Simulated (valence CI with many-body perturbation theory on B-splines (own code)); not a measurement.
# Which ion has this spectrum?

A relativistic CI+MBPT calculation for an atom or ion with 39 electrons gives these levels (cm⁻¹):

```csv
J,Parity,E,g
3/2,even,0,0.76
5/2,even,1241919,1.06
3/2,even,1271509,1.14
9/2,even,1298741,1.01
7/2,even,1303808,1.02
1/2,even,1303869,1.75
5/2,even,1443665,1.19
7/2,even,2531742,1.14
9/2,even,2563398,1.12
3/2,even,2587398,1.08
5/2,even,2604741,1.34
1/2,even,2605338,1.56
11/2,even,2615219,1.08
7/2,even,2662315,1.07
```

The energies are calculated, and their last digits are not significant.

Question: Which is it?
A. Cn73+
B. Mt70+
C. Ds71+
D. Nh74+

Answer: A. Cn73+, ground level (4d3/2^3) J=3/2.

Cost: the calculation behind this took 26 s on one thread of Intel Xeon at 2.3 GHz. The host was shared with other jobs.
